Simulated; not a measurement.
The numbers below are computed, except where a source is named.
Question: Species: Es II. Configuration: [Rn] 5f11 7s1. Level of theory: non-relativistic Kohn-Sham, PBE, spin-polarised, spherical densities, point nucleus; open shells are filled with parallel spins first (spin-orbit coupling, left out, can overturn this in heavy ions); relativity is left out, which matters for an element this heavy (a radial shooting solver on a logarithmic mesh with Libxc functionals). Some entries of the table are withheld. Estimate them.

orbital  occ.  eigenvalue (hartree)  <r> (bohr)  <r^2> (bohr^2)
1s up       1             -4299.321     0.01527       0.0003113
1s down     1             -4299.321     0.01527       0.0003113
2s up       1             -756.8802     0.06372        0.004753
2s down     1             -756.8784     0.06372        0.004753
2p up       3             -734.1451     0.05368        0.003483
2p down     3             -734.1440     0.05368        0.003483
3s up       1             -195.3359      0.1577         0.02832
3s down     1             -195.3146      0.1577         0.02832
3p up       3             -184.0293      0.1493         0.02573
3p down     3             -184.0097      0.1493         0.02573
3d up       5             -162.9017      0.1290         0.01933
3d down     5             -162.8872      0.1289         0.01933
4s up       1             -51.13830      0.3322          0.1240
4s down     1             -51.13030      0.3321          0.1239
4p up       3             -45.77931      0.3303          0.1234
4p down     3             -45.77075      0.3303          0.1234
4d up       5             -35.74966      0.3238          0.1202
4d down     5             -35.73936      0.3238          0.1202
4f up       7             -21.74075      0.3056          0.1082
4f down     7             -21.72445      0.3056          0.1081
5s up       1             -11.26089      0.6727          0.5050
5s down     1             -11.19488      0.6721          0.5042
5p up       3              -9.08864      0.6968          0.5444
5p down     3              -9.02050      0.6962          0.5434
5d up       5              -5.23747      0.7616          0.6579
5d down     5              -5.16565      0.7611          0.6572
6s up       1              -1.65125       1.536           2.640
6s down     1              -1.60816       1.546           2.673
6p up       3              -1.06444         (1)             (2)
6p down     3              -1.02915         (3)             (4)
5f up       7              -0.72705       1.048           1.331
5f down     4              -0.65870       1.059           1.365
7s up       1              -0.29901       4.168           19.41
6d up       0              -0.29222       2.816           9.391
6d down     0              -0.26544       2.764           8.965
7p up       0              -0.20299       5.081           28.90

Answer: 
(1) 6p up <r> (bohr): 1.741
(2) 6p up <r^2> (bohr^2): 3.420
(3) 6p down <r> (bohr): 1.753
(4) 6p down <r^2> (bohr^2): 3.466

Run time: the calculation behind this took 0.4 s (wall time) on one thread (processor not recorded).
